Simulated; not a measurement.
Species: Xe IV. Configuration: [Kr] 4d10 5s2 5p3 (the NIST ground configuration).

Calculated with a radial shooting solver on a logarithmic mesh with Libxc functionals: non-relativistic Kohn-Sham, LDA (Slater exchange, Perdew-Zunger correlation), spin-polarised, spherical densities, point nucleus; open shells are filled with parallel spins first (spin-orbit coupling, left out, can overturn this in heavy ions); relativity is left out, which matters for an element this heavy.

Energy parts (hartree):
| part | energy |
|---|---|
| total | -7226.45388 |
| kinetic | 7222.83088 |
| electron-nucleus | -17091.68463 |
| Hartree | 2817.06217 |
| exchange-correlation | -174.66230 |

Orbitals (lengths in bohr, moments of r in powers of bohr; r(max) is where P^2 peaks):
| orbital | occ. | eigenvalue (hartree) | r(max) | <r> | <r^4> |
|---|---|---|---|---|---|
| 1s up | 1 | -1209.944 | 0.01866 | 0.02817 | 2.844e-06 |
| 1s down | 1 | -1209.938 | 0.01866 | 0.02817 | 2.844e-06 |
| 2s up | 1 | -184.5708 | 0.1030 | 0.1211 | 0.0005020 |
| 2s down | 1 | -184.5676 | 0.1030 | 0.1211 | 0.0005020 |
| 2p up | 3 | -173.8451 | 0.08040 | 0.1031 | 0.0003254 |
| 2p down | 3 | -173.8404 | 0.08040 | 0.1031 | 0.0003254 |
| 3s up | 1 | -38.65389 | 0.2927 | 0.3209 | 0.02083 |
| 3s down | 1 | -38.64869 | 0.2927 | 0.3209 | 0.02082 |
| 3p up | 3 | -34.10606 | 0.2791 | 0.3110 | 0.01981 |
| 3p down | 3 | -34.10043 | 0.2791 | 0.3110 | 0.01980 |
| 3d up | 5 | -25.61745 | 0.2265 | 0.2814 | 0.01583 |
| 3d down | 5 | -25.61220 | 0.2265 | 0.2814 | 0.01582 |
| 4s up | 1 | -7.90695 | 0.6882 | 0.7468 | 0.5819 |
| 4s down | 1 | -7.89567 | 0.6883 | 0.7463 | 0.5791 |
| 4p up | 3 | -6.29170 | 0.7047 | 0.7775 | 0.7174 |
| 4p down | 3 | -6.27927 | 0.7048 | 0.7766 | 0.7113 |
| 4d up | 5 | -3.51182 | 0.7448 | 0.8694 | 1.298 |
| 4d down | 5 | -3.49427 | 0.7444 | 0.8655 | 1.263 |
| 4f up | 0 | -0.64414 | 1.063 | 1.771 | 38.70 |
| 4f down | 0 | -0.58994 | 1.008 | 1.759 | 42.39 |
| 5s up | 1 | -1.80839 | 1.644 | 1.808 | 19.25 |
| 5s down | 1 | -1.72599 | 1.633 | 1.806 | 19.47 |
| 5p up | 3 | -1.39231 | 1.814 | 2.018 | 30.58 |
| 5p down | 0 | -1.30930 | 1.808 | 2.032 | 32.11 |
| 5d up | 0 | -0.78981 | 2.350 | 2.659 | 96.27 |
| 5d down | 0 | -0.72368 | 2.408 | 2.766 | 115.4 |
| 6s up | 0 | -0.66054 | 3.615 | 3.787 | 354.1 |
| 6s down | 0 | -0.63356 | 3.701 | 3.897 | 395.8 |
| 6p up | 0 | -0.53095 | 4.097 | 4.300 | 596.5 |
| 6p down | 0 | -0.51122 | 4.215 | 4.432 | 671.4 |

The highest occupied level is 5p up at -37.887 eV. Spin moment in Bohr magnetons: 3. The electron density at the nucleus is 1.11e+05 e/bohr^3. For comparison, the ionisation energy in NIST's Atomic Spectra Database is 42.2 eV (measured). In exact Kohn-Sham theory the highest level is minus the ionisation energy, but local and semilocal functionals leave it too shallow, through self-interaction and a potential that decays too fast; potentials with the right tail come closer. Virial ratio -V/T = 2.00050. Summed over all electrons, <r^2> = 37.12 bohr^2, which gives a Langevin (diamagnetic) susceptibility term of -29.4 x 10^-6 cm^3/mol. The spin density at the nucleus is -0.9135 e/bohr^3 (1s -0.2098, 2s 0.0323, 3s -0.0132, 4s -0.0823, 5s -0.6404).

Time and hardware: the run behind this took 0.21 s on one thread (processor not recorded).
